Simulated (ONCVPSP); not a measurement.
americium (Am), ONCV: configuration errors across variants

```
Element                 : Am (Z = 95)
Generator               : ONCVPSP 4.0.1
Type                    : optimised norm-conserving Vanderbilt (ONCV)
Functional              : PBE
Relativity              : scalar-relativistic
Frozen core             : [Xe] 4f14 5d10 5f6
Valence charge          : 11
Reference configuration : 6s2 6p6 6d1 7s1.5 7p0.5
Partial waves           : 6s+7s: rc 2.05 bohr, ncon 5, nbas 10, qcut 5.2 1/bohr, 2 projectors; 6p+7p: rc 2.65 bohr, ncon 3, nbas 6, qcut 5.3 1/bohr, 2 projectors; 6d: rc 3.95 bohr, ncon 4, nbas 9, qcut 4.3 1/bohr, 3 projectors, debl 0.5 Ha
Local potential         : polynomial inside 1.30 bohr (lpopt 5, dvloc0 1 Ha)
Core correction         : Teter function, fcfact 1.75, rcfact 1.8
```

All-electron excitation energies from the reference (eV): (1) 6s2 6p6 6d1 7s2 7p0 -1.696; (2) 6s2 6p6 6d1 7s1 7p0 5.337; (3) 6s2 6p6 6d1 7s0 7p0 17.980; (4) 6s2 6p6 6d1 7s1 7p1 1.760.

2 further variants failed, have other tests or too few solved ones, and are left out.

A true bound ghost makes a file unfit for plane-wave use even where its test errors are small: the radial tests pick states by their node count and pass the ghost by.

Errors AE − PS in meV (a dash: test not solved or not reliable):

```tsv
change	(1)	(2)	(3)	(4)	bound ghosts	GHOST(+) flags above zero
base	-0.3	-5.0	-75	-2.5	s	p, d
s: rc 1.94	-0.3	-4.9	-75	-2.4	s	p, d
s: rc 2.32	-0.4	-5.3	-79	-2.6	s	p, d
s: rc 2.54	-0.4	-5.5	-82	-2.7	s	p, d
s: rc 2.72	-0.5	-5.6	-83	-2.8	s	p, d
s: rc 2.98	-0.6	-5.9	-86	-2.9	s	p, d
```

**Question.** Give the same row for: s: rc 2.14.

**Answer.** -0.3, -5.0, -76, -2.5; bound ghosts: s; GHOST(+) flags above zero: p, d.

Timing: 7 timed runs behind this took 10 to 12 s of wall time each (median 11 s), on one thread (processor not recorded).
